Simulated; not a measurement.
System: CHClF₂, charge 0, singlet. CHClF2 (chloro(difluoro)methane, SMILES FC(Cl)F).
B3LYP-D3(BJ)/def2-TZVP minimum from the program:
```
C
F 1 1.3432
F 1 1.3432 2 108.21
H 1 1.0879 2 110.03 3 120.24
Cl 1 1.7787 4 109.10 3 120.43
```
Charge 0, spin multiplicity 1.

Wanted: enthalpy of formation at 298 K (by atomisation, with harmonic B3LYP-D3(BJ) thermal terms and the atoms' measured values of the G2/97 table; no spin-orbit terms), in kJ/mol. Open shells are spin-unrestricted; no spin-orbit coupling. CBS(X,Y): correlation extrapolated as X^-3, Hartree-Fock from the larger set (Q,5: extrapolated as (X+1)exp(-9√X)). A bracket is a step between two methods taken in the basis named. Functionals run without relativity, which enters their misses. '+ core + X2C': CCSD(T) terms for core correlation (cc-pwCVTZ, 1s frozen past Ne) and scalar relativity (cc-pVTZ-DK). Where a partner has so few electrons that a lower coupled-cluster level is exact, that level stands in.

Measured: -115.4 kcal/mol, -482.8 kJ/mol (Active Thermochemical Tables 1.112 (ions: stationary electron), as tabulated in the package chemicals); atomic spin-orbit terms, which the calculations lack, would raise the computed values.

Q: How far off this value is PBE/def2-TZVPD, in which direction, and which of these levels come nearer: r2SCAN/def2-TZVPD, B3LYP/def2-TZVPD, PBE0/def2-TZVPD, wB97M-V/def2-TZVPD, CCSD(T)/CBS(cc-pV(Q+d)Z,cc-pV(5+d)Z) + core + X2C?

A: PBE gives -569.6 kJ/mol, 86.8 kJ/mol below it. Errors of the others: r2SCAN/def2-TZVPD -21.1; B3LYP/def2-TZVPD 23.4; PBE0/def2-TZVPD -12.3; wB97M-V/def2-TZVPD -13.3; CCSD(T)/CBS(cc-pV(Q+d)Z,cc-pV(5+d)Z) + core + X2C -9.4; CCSD(T)/CBS(cc-pV(Q+d)Z,cc-pV(5+d)Z) + [CCSDT(Q) - CCSD(T)]/cc-pV(D+d)Z + core + X2C -12.0 kJ/mol. Nearer than PBE: r2SCAN/def2-TZVPD, B3LYP/def2-TZVPD, PBE0/def2-TZVPD, wB97M-V/def2-TZVPD, CCSD(T)/CBS(cc-pV(Q+d)Z,cc-pV(5+d)Z) + core + X2C, CCSD(T)/CBS(cc-pV(Q+d)Z,cc-pV(5+d)Z) + [CCSDT(Q) - CCSD(T)]/cc-pV(D+d)Z + core + X2C. Much of the coupled-cluster levels' miss comes from the atomic spin-orbit terms left out, chiefly those of Cl and F, which would raise all the computed values alike.
